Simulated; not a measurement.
`C#CCCC` + H₂Se → `C#C[SeH]` + `CCC`  (substitution at a C–C bond)

Gas-phase electronic energies from the program, PBE0-D4/def2-TZVP geometries. CCSD(T)/CBS is the MP2 limit (def2-TZVPP, def2-QZVPP) plus CCSD(T) − MP2 in def2-TZVPP, frozen cores. DFT in def2-TZVPP. For Se outer-core shells are correlated without core-valence functions, which leaves a few kJ/mol of doubt a bond. Scalar relativity is left out up to krypton. One conformer a species, not always the lowest.

`C#CCCC`:

Cartesian coordinates in Å:
```
C -2.886 0.262 0.848
C -1.792 0.444 0.389
C -0.459 0.636 -0.156
C 0.474 -0.547 0.107
C 1.858 -0.319 -0.472
H -3.857 0.105 1.253
H -0.025 1.548 0.271
H -0.534 0.811 -1.235
H 0.028 -1.450 -0.319
H 0.537 -0.714 1.186
H 2.513 -1.170 -0.278
H 1.815 -0.174 -1.555
H 2.328 0.568 -0.038
```

H₂Se:

Cartesian coordinates in Å:
```
Se -0.668 -0.046 -0.143
H 0.110 0.560 0.943
H 0.557 -0.514 -0.800
```

`C#C[SeH]`:

Cartesian coordinates in Å:
```
C -0.809 0.977 0.308
C -0.026 0.066 0.237
Se 1.175 -1.305 0.275
H -1.504 1.782 0.360
H 1.164 -1.519 -1.180
```

`CCC`:

Cartesian coordinates in Å:
```
C 0.549 0.271 1.130
C 0.500 -0.071 -0.350
C -0.920 -0.219 -0.871
H 0.065 -0.505 1.729
H 0.031 1.213 1.333
H 1.577 0.374 1.486
H 1.020 0.705 -0.922
H 1.053 -0.999 -0.529
H -0.936 -0.465 -1.935
H -1.486 0.707 -0.734
H -1.453 -1.011 -0.338
```

```tsv
species	ωB97X-V energy (Eh)
`C#CCCC`	-195.29495
H₂Se	-2402.52733
`C#C[SeH]`	-2478.66366
`CCC`	-119.14877
```

Work out ΔE.

ΔE = (-2478.66366) + (-119.14877) − (-195.29495) − (-2402.52733) = 0.00985 Eh = +25.9 kJ/mol. CCSD(T)/CBS gives +25.1 kJ/mol.

Largest T1 diagnostic among the species: 0.011.

At CCSD(T), def2-SVP lies +7.6 kJ/mol from the extrapolated value and def2-TZVPP −2.7 kJ/mol. From PBE to PBE0 (25 % exact exchange), in def2-TZVPP and without D4, ΔE moves by +4.0 kJ/mol.

Wall times of runs on species here (3 to 13 atoms): PBE0-D4/def2-TZVPP single point (4 runs), 0.56 to 2.7 s each; wB97X-V/def2-TZVPP single point (4 runs), 1.3 to 7.5 s each; MP2/def2-QZVPP single point (3 runs), 8 to 27 s each; PBE0-D4/def2-TZVP vibrational analysis (4 runs), 4.5 s to 2.6 min each. They ran on 2 to 4 threads of various AMD EPYC and Arm Neoverse processors (where recorded). Some hosts were shared, so the times are rough. The program was a development build.
